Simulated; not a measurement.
The gradient vanishes at this geometry of PH5 (point group C4v).

```xyz
6

P      0.0000     0.0000    -0.0617
H      0.0000     0.0000     1.3350
H      1.4250     0.0000    -0.3183
H      0.0000     1.4250    -0.3183
H     -1.4250     0.0000    -0.3183
H      0.0000    -1.4250    -0.3183
```
Charge 0, spin multiplicity 1.

Problem. Is this stationary point a minimum or a saddle point for frozen-core MP2/def2-TZVP, restricted as run? Give the evidence from the Hessian.

Solution. First-order saddle, 379i cm⁻¹. Harmonic wavenumbers (cm⁻¹): 379i, 1048, 1048, 1113, 1400, 1400, 1656, 2008, 2194, 2194, 2312, 2583. The lowest imaginary mode moves mainly H4, H3, H6, H5. Stepping along it and relaxing lowers the energy by 2.14 kcal/mol: the bonds are kept, as the stereoisomer [H][P@TB12]([H])([H])([H])[H], in a shape that is trigonal bipyramidal (that point against this one: sorted bond angles differing by up to 40°), and the point group is then D3h (minimum).
